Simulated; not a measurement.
Species: the dubnium ion Db2+. Configuration: [Rn] 5f14 6d2 7s1. All-electron calculation, scalar-relativistic Kohn-Sham, B86b exchange with PBE correlation, spin-polarised, spherical densities, finite nucleus; open shells are filled with parallel spins first (spin-orbit coupling, left out, can overturn this in heavy ions); Fermi nuclear charge, rms radius 5.96 fm (estimated from 0.836 A^(1/3) + 0.57 fm). Program: a radial shooting solver on a logarithmic mesh with Libxc functionals.

X-ray form factor f0, the Fourier transform of the density (f0(0) = 103):

sin(theta)/lambda (1/angstrom)  f0 (electrons)
0.05                                   101.924
0.1                                     98.986
0.15                                    94.840
0.2                                     90.122
0.25                                    85.257
0.3                                     80.481
0.4                                     71.650
0.5                                     64.086
0.6                                     57.794
0.8                                     48.210
1                                       41.328
1.25                                    34.981
1.5                                     29.995
2                                       22.149

Time and hardware: the calculation behind this needed 0.4 s of wall time on one thread (processor not recorded).
